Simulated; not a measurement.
Reactions of C$_{2}$H$_{7}$AlBF, SMILES `[CH3][AlH][B](C)F`.

Program: an electronic-structure code. Geometries: PBE0-D4/def2-TZVP. ΔE: electronic, gas phase. CCSD(T)/CBS is the MP2 limit (def2-TZVPP, def2-QZVPP) plus CCSD(T) − MP2 in def2-TZVPP, frozen cores. This one scheme is used for every species. Functionals use def2-TZVPP. Elements past krypton have def2 core potentials. For Ge, I, Se outer-core shells are correlated without core-valence functions, which leaves a few kJ/mol of doubt a bond. Scalar relativity is left out up to krypton. One conformer a species, not always the lowest.

```csv
reaction,PBE-D4 (kJ/mol),ωB97X-V (kJ/mol),MP2/CBS(def2) (kJ/mol),CCSD(T)/CBS(def2) (kJ/mol)
`[CH3][AlH][B](C)F` + HI → `CB(F)I` + `[CH3][AlH2]`,-105,-108,-128,-113
`[CH3][AlH][B](C)F` + `O=C=NBCl` → `CB(F)BCl` + `[CH3][AlH][N]=C=O`,-49,-65,-70,-67
`[CH3][AlH][B](C)F` + `BC=O` → `BB(C)F` + `[CH3][AlH][CH]=O`,8,-9,-8,-8
`[CH3][AlH][B](C)F` + `COCOC` → `CO[CH2][AlH][CH3]` + `COB(C)F`,-189,-192,-209,-199
`[CH3][AlH][B](C)F` + H–F → `CB(F)F` + `[CH3][AlH2]`,-190,-207,-203,-200
`[CH3][AlH][B](C)F` + `C[SeH]` → `[CH3][AlH][Se]C` + `CBF`,-160,-165,-185,-173
`[CH3][AlH][B](C)F` + `C[BH][GeH3]` → `CBB(C)F` + `[CH3][AlH][GeH3]`,-55,-55,-55,-54
`[CH3][AlH][B](C)F` + `O=C=N[SiH2]O` → `[CH3][AlH][N]=C=O` + `CB(F)[SiH2]O`,-60,-61,-60,-60
`[CH3][AlH][B](C)F` + `C[SiH2][GeH3]` → `[CH3][AlH][B](F)[GeH3]` + `C[SiH2]C`,47,44,41,40
`[CH3][AlH][B](C)F` + `C[Se][SiH3]` → `C[Se]B(C)F` + `[CH3][AlH][SiH3]`,-67,-60,-60,-61
```

Largest T1 diagnostic: 0.021, for `BC=O`.

Wall times of runs on species here (2 to 14 atoms): PBE-D4/def2-TZVPP single point (29 runs), 0.2 to 5.5 s each; wB97X-V/def2-TZVPP single point (29 runs), 0.4 to 18 s each; PBE0-D4/def2-TZVP relaxation (29 runs), 0.76 s to 5.4 min each; PBE0-D4/def2-TZVP vibrational analysis (25 runs), 1.2 s to 5.4 min each. They ran on 2 to 4 threads of various AMD EPYC, Arm Neoverse and Intel Xeon processors (where recorded). Some hosts were shared, so the times are rough. The program was a development build.
